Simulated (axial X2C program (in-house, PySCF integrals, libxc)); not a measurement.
# Ω levels of MdI⁺ from open-shell CI on f13 s0

Computed with an axial X2C code built on PySCF integrals: two-component X2C with atomic mean-field Coulomb and Gaunt terms, basis Md dyall-v2z, I dyall-v2z (cores contracted in-house). Orbitals come from Hartree–Fock averaged over the configuration Md f13 s0; CI then distributes these electrons over the f, s shells of Md.

R = 2.844 Å (near the minimum of the configuration average).

Active spinors (ω > 0):

```json
{"shell": "f", "ω": "5/2", "ε (eV)": "-20.15", "character": "100% Md f"}
{"shell": "f", "ω": "3/2", "ε (eV)": "-20.06", "character": "100% Md f"}
{"shell": "f", "ω": "1/2", "ε (eV)": "-19.99", "character": "100% Md f"}
{"shell": "f", "ω": "7/2", "ε (eV)": "-17.85", "character": "100% Md f"}
{"shell": "f", "ω": "5/2", "ε (eV)": "-17.78", "character": "100% Md f"}
{"shell": "f", "ω": "3/2", "ε (eV)": "-17.71", "character": "100% Md f"}
{"shell": "f", "ω": "1/2", "ε (eV)": "-17.67", "character": "100% Md f"}
{"shell": "s", "ω": "1/2", "ε (eV)": "-5.49", "character": "74% Md s, 16% Md p, 5% Md d"}
```

Lowest levels of this model:

```tsv
Ω	energy (cm⁻¹)	g∥	configuration
1/2	0	1.15	100% f13
3/2	206	3.45	100% f13
5/2	657	5.74	100% f13
7/2	1294	8.00	100% f13
1/2	15872	0.85	100% f13
3/2	16264	2.55	100% f13
5/2	16993	4.26	100% f13
```

g∥ is the magnitude of 2⟨Lz + ge Sz⟩ for the +Ω component.

**Question.** From Ω and g∥ of the lowest level, whose 2⟨Lz + ge Sz⟩ is positive, find ⟨Sz⟩ and ⟨Lz⟩ (ge = 2.0023).

**Answer.** Ω = ⟨Lz⟩ + ⟨Sz⟩ = 1/2 and ⟨Lz⟩ + ge⟨Sz⟩ = 0.575, so ⟨Sz⟩ = 0.07 and ⟨Lz⟩ = 0.43.

Occupations of the active spinors in the lowest level by ω, shell by shell in order of energy: -7/2: 1.00; -5/2: 1.00 1.00; -3/2: 1.00 1.00; -1/2: 1.00 0.00 0.00; 1/2: 1.00 1.00 0.00; 3/2: 1.00 1.00; 5/2: 1.00 1.00; 7/2: 1.00. The leading determinant has weight 1.00 among 67.

This point took 4.4 s on 1 thread of Arm Neoverse N1, with other jobs on the host.

There is no dynamic correlation: spin–orbit spacings and, for f shells, spacings inside one term are the most reliable numbers, splittings between terms come out too wide, and energies between configurations are not reliable, so the lowest level need not be the ground state of the molecule. At most 4 roots were kept for each Ω > 0 (twice that for Ω = 0) within 2.2 eV of the lowest, so higher up levels can be missing between those listed; levels with Ω > 0 are doubly degenerate and listed once, Ω = 0 levels singly. States that fill the shells left empty in the average are placed too high.
